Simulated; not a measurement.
The same path of CH3 + H4O3Si (12 atoms, charge 0, multiplicity 2) was run twice with different band settings. Lost on the way: Si1–H2. Made: H2–C9.

Method: UKS BHLYP-D4/def2-SVP.

Relaxed end points:

```xyz
12
Properties=species:S:1:pos:R:3
Si 0.554 0.094 -0.078
H 1.775 0.655 0.510
O 0.669 -0.145 -1.697
H 0.786 -1.042 -1.998
O -0.613 1.215 0.217
H -1.410 1.171 -0.306
O 0.197 -1.383 0.550
H 0.020 -1.437 1.489
C -0.751 -0.219 3.394
H -1.487 -0.956 3.697
H 0.172 -0.126 3.955
H -1.004 0.524 2.645
```

```xyz
12
Properties=species:S:1:pos:R:3
Si -0.122 -0.349 -0.485
H -0.080 0.089 2.649
O 1.415 -0.548 -1.041
H 2.027 0.178 -0.944
O -0.787 0.950 -1.250
H -1.708 1.142 -1.090
O -0.995 -1.687 -0.884
H -0.681 -2.535 -0.580
C -0.048 0.240 3.730
H -0.413 -0.657 4.234
H 0.979 0.439 4.040
H -0.680 1.089 3.998
```

Common settings: spring 5.0 eV/Å²; optimiser quadratic models (default); start path through a guess of the saddle point; force threshold 0.05 eV/Å; iteration limit 60; end points relaxed.

| run | movable images | climbing image |
| --- | --- | --- |
| 1 | 9 | yes |
| 2 | 1 | no |

Task: What does each run give, and how far can it be trusted?

Result: Run 1: converged after 46 iterations, highest image 0.679 eV above the first end. The profile has 2 maxima (images 5, 8) with wells between them (image 7): this band takes more than one step, which may be the mechanism or a detour left from its start path. A vibrational analysis at the climbing image gives one clearly imaginary mode, 1522i cm⁻¹: a first-order saddle point.
Run 2: converged after 27 iterations, highest image 0.161 eV above the first end. No image climbed, so the highest image needn't sit at the top of the path. A band with more images between the same ends climbed to 0.68 eV, so this one has probably stepped over the top. So few images can step over the top or miss a turn of the path.

Wall times: BHLYP-D4/def2-SVP relaxation (2 runs, 12 atoms), 26 to 45 s each; BHLYP-D4/def2-SVP vibrational analysis, 43 s; BHLYP-D4/def2-SVP path search (2 runs, 12 atoms), 29 s to 6.5 min each. They ran on 4 threads of AMD EPYC 9R45 (Zen 5). Launch command: `dft run input.yaml --threads 4 --pin off --max-ram 5120MiB --backend cpu --events-out ev --progress --plain --runs-dir out`. This isn't a like-for-like benchmark. The hosts were shared with other jobs. The program was a development build.
